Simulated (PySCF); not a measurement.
# Polarisability as a sum over states

Species: C₆H₉N.
Geometry (PBE0-D3(BJ)/def2-SVP, Å), atoms numbered from 1 in this order:
```
atom  x, y, z in Å
N1     2.094   -0.796   -0.361
C2     0.733   -0.304   -0.458
C3    -0.235   -1.308    0.110
C4    -1.467   -0.936    0.496
C5    -1.875    0.467    0.432
C6    -0.956    1.433    0.266
C7     0.500    1.076    0.167
H8     2.738   -0.143   -0.803
H9     2.369   -0.849    0.620
H10    0.497   -0.227   -1.541
H11    0.084   -2.354    0.119
H12   -2.186   -1.681    0.847
H13   -2.931    0.718    0.557
H14   -1.248    2.487    0.271
H15    0.931    1.074    1.191
H16    1.061    1.839   -0.396
```

The calculation used PySCF, TDDFT B3LYP/def2-SVPD, vertical, gas phase, core orbitals frozen in the response.

Computed singlets:

| state | E (eV) | f |
| --- | --- | --- |
| S1 | 4.35 | 0.049 |
| S2 | 5.04 | 0.069 |
| S3 | 5.64 | 0.027 |
| S4 | 6.00 | 0.017 |
| S5 | 6.36 | 0.016 |
| S6 | 6.43 | 0.021 |

How much of the mean static polarisability do these states give, one by one?

Each state adds f / ΔE² (ΔE in hartree, 27.2114 eV).

```json
{"state": "S1", "f/ΔE² (au)": "1.93", "running sum (au)": "1.93", "running share of α (%)": "2.4"}
{"state": "S2", "f/ΔE² (au)": "2.00", "running sum (au)": "3.93", "running share of α (%)": "5.0"}
{"state": "S3", "f/ΔE² (au)": "0.62", "running sum (au)": "4.55", "running share of α (%)": "5.8"}
{"state": "S4", "f/ΔE² (au)": "0.34", "running sum (au)": "4.90", "running share of α (%)": "6.2"}
{"state": "S5", "f/ΔE² (au)": "0.29", "running sum (au)": "5.19", "running share of α (%)": "6.6"}
{"state": "S6", "f/ΔE² (au)": "0.38", "running sum (au)": "5.57", "running share of α (%)": "7.0"}
```

The full response gives 79.18 au (11.73 Å³), so 73.6 au comes from the higher roots of the same equations.

By how much does the contribution of these states grow at 1064 nm?

With ω = 0.0428 hartree each state's term in the mean polarisability goes from f / ΔE² to f / (ΔE² − ω²); the sum over all 6 states goes from 5.57 to 5.89 au, a rise of 0.33 au. The full frequency-dependent response rises by 0.93 au, from 79.18 to 80.10 au.

One conformer stands for the species.

Cost: the TDDFT B3LYP/def2-SVPD run behind this (16 atoms in its input) took 68 s of wall time on one thread (processor not recorded).
